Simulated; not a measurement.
Gas-phase electronic energies from the program, PBE0-D4/def2-TZVP geometries. CCSD(T)/CBS is the MP2 limit (def2-TZVPP, def2-QZVPP) plus CCSD(T) − MP2 in def2-TZVPP, frozen cores. Functionals use def2-TZVPP. Elements past krypton have def2 core potentials. For Ga, W outer-core shells are correlated without core-valence functions, which leaves a few kJ/mol of doubt a bond. Scalar relativity is left out up to krypton. Each species was taken in one conformer, which may not be the lowest.

Reaction (substitution at a C–O bond): `C[O][Ga]([F])[F]` + `[NH2][W](=[O])([OH])=[S]` → `C[O][W]([NH2])(=[O])=[S]` + `[OH][Ga]([F])[F]`

`C[O][Ga]([F])[F]`:

Z-matrix (Å, degrees):
```
C
O 1 1.417
H 1 1.095 2 113.3
H 1 1.093 2 109.0 3 -120.8
H 1 1.093 2 109.1 3 120.8
Ga 2 1.750 1 122.4 3 -0.2
F 6 1.729 2 121.3 1 -180.0
F 6 1.739 2 121.5 1 0.1
```

`[NH2][W](=[O])([OH])=[S]`:

Z-matrix (Å, degrees):
```
W
O 1 1.699
O 1 1.885 2 109.8
N 1 1.929 2 106.9 3 120.1
S 1 2.141 2 111.8 3 -121.5
H 3 0.960 1 123.3 2 12.5
H 4 1.009 1 124.2 2 147.4
H 4 1.009 1 122.8 2 -19.7
```

`C[O][W]([NH2])(=[O])=[S]`:

Z-matrix (Å, degrees):
```
C
W 1 3.064
O 1 1.407 2 23.4
H 1 1.093 2 110.7 3 -91.9
H 1 1.092 2 126.8 3 43.9
H 1 1.093 2 89.0 3 157.8
O 2 1.702 1 122.2 3 -41.2
N 2 1.933 1 112.4 3 88.8
S 2 2.143 1 92.6 3 -159.8
H 8 1.009 2 122.9 1 -119.1
H 8 1.008 2 124.3 1 72.5
```

`[OH][Ga]([F])[F]`:

```xyz
5

O     1.195    0.623    0.108
Ga   -0.410   -0.029   -0.188
F    -1.467    0.709   -1.338
F    -1.004   -1.430    0.651
H     1.686    0.126    0.768
```

Problem. Is it downhill or uphill in electronic energy at CCSD(T)/CBS, and by how much? (An estimate is asked.)

Solution. Computed: Downhill: ΔE = -19.8 kJ/mol.

Problem. What do these levels give: B97M-V, PBE0-D4, ωB97X-V, PBE, CCSD(T)/def2-SVP, MP2/CBS(def2)? (Estimate.)

Solution. Computed: B97M-V -19.0, PBE0-D4 -19.0, ωB97X-V -18.2, PBE -17.4, CCSD(T)/def2-SVP -22.8, MP2/CBS(def2) -23.2 kJ/mol.

Largest T1 diagnostic among the species: 0.022, so the coupled-cluster value is less sure than usual.

In def2-TZVPP, CCSD(T) changes the Hartree–Fock value by −4.2 kJ/mol (the triples alone add −1.5 kJ/mol) and MP2 changes it by −7.6 kJ/mol. Leaving LDA and LC-ωPBE aside and taking each functional with its dispersion term where it has one, the values, not all of them listed here, spread over 2.8 kJ/mol, from PBE-QIDH to ωB97M-V.

Wall-clock times of runs on species here (5 to 11 atoms): LC-wPBE/def2-TZVPP single point (4 runs), 1.1 to 6.5 s each on 2 to 4 threads, plus one NVIDIA H100 GPU for one of the runs; CCSD(T)/def2-SVP single point (4 runs), 1.8 to 17 s each on 2 to 4 threads, plus one NVIDIA H100 GPU for one of the runs; MP2/def2-QZVPP single point (4 runs), 4.3 to 46 s each on 2 to 4 threads, plus one NVIDIA H100 GPU for one of the runs; CCSD(T)/def2-TZVPP single point (4 runs), 12 s to 3.6 min each on 2 to 4 threads, plus one NVIDIA H100 GPU for one of the runs. They ran on various AMD EPYC and Arm Neoverse processors (where recorded). Some hosts and some GPUs were shared, so the times are rough. The program was a development build.
